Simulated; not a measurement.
Strength of the C–Ge bond: GeH(CH3)Cl2 → GeHCl2 + CH3

Species: GeH(CH3)Cl2, singlet; GeHCl2 `[Cl][GeH][Cl]`, doublet; CH3 (methyl radical) `[CH3]`, doublet. 

Shapes, held fixed at every level: PBE0-D4/def2-TZVP. Programs: an electronic-structure code. The zero-point and thermal change to 298 K, harmonic and unscaled (PBE0-D4/def2-TZVP), is -16.4 kJ/mol.

```json
{"level": "PBE0-D4/def2-TZVPP", "kind": "global hybrid", "ΔH(298 K) (kJ/mol)": "+328.4", "less CCSD(T)/def2-TZVPP": "-13.5", "core time (sum over the molecules)": "22 s"}
{"level": "wB97M-V/def2-TZVPP", "kind": "range-separated hybrid", "ΔH(298 K) (kJ/mol)": "+337.3", "less CCSD(T)/def2-TZVPP": "-4.6", "core time (sum over the molecules)": "72 s"}
{"level": "B2PLYP/def2-TZVPP", "kind": "double hybrid", "ΔH(298 K) (kJ/mol)": "+322.8", "less CCSD(T)/def2-TZVPP": "-19.1", "core time (sum over the molecules)": "30 s"}
{"level": "MP2/def2-SVP", "kind": "perturbation theory", "ΔH(298 K) (kJ/mol)": "+343.5", "less CCSD(T)/def2-TZVPP": "+1.6", "core time (sum over the molecules)": "–"}
{"level": "MP2/def2-TZVPP", "kind": "perturbation theory", "ΔH(298 K) (kJ/mol)": "+358.0", "less CCSD(T)/def2-TZVPP": "+16.1", "core time (sum over the molecules)": "–"}
{"level": "CCSD(T)/def2-SVP", "kind": "coupled cluster or CI", "ΔH(298 K) (kJ/mol)": "+328.4", "less CCSD(T)/def2-TZVPP": "-13.5", "core time (sum over the molecules)": "27 s"}
{"level": "CCSD(T)/def2-TZVPP", "kind": "coupled cluster or CI", "ΔH(298 K) (kJ/mol)": "+341.9", "less CCSD(T)/def2-TZVPP": "0.0", "core time (sum over the molecules)": "7 min"}
```

The highest level, CCSD(T)/def2-TZVPP, gives ΔH(298 K) = +341.9 kJ/mol; the levels span +322.8 to +358.0. The column of differences is taken from that level and isn't an error. No measured value is set beside it here. Open shells run unrestricted unless RO is named. Relativity is left out for Ge unless named. Correlated rows may include outer-core shells of Ge, which these sets cover unevenly. Core time is wall time times threads, on shared x86 and Arm servers, and rough.

Time and hardware: 18 timed runs behind this (inputs of 4 to 8 atoms) took 0.35 to 71 s of wall time each (median 3.2 s), on 2 to 4 threads of AMD EPYC 9R45 (where recorded), plus one NVIDIA H100 GPU for one of the runs. For example: PBE0-D4/def2-TZVPP single point (3 runs), 0.35 to 4.3 s each on 2 to 4 threads; PBE0-D4/def2-TZVP vibrational analysis (3 runs), 3.1 to 71 s each on 2 to 4 threads. Launch command of the longest: `dft run in.yaml --threads 2 --pin off --events-out ev --progress --plain --max-ram 32768MiB --backend cpu`. This isn't a like-for-like benchmark. Some hosts and some GPUs were shared with other jobs. The program was a development build.
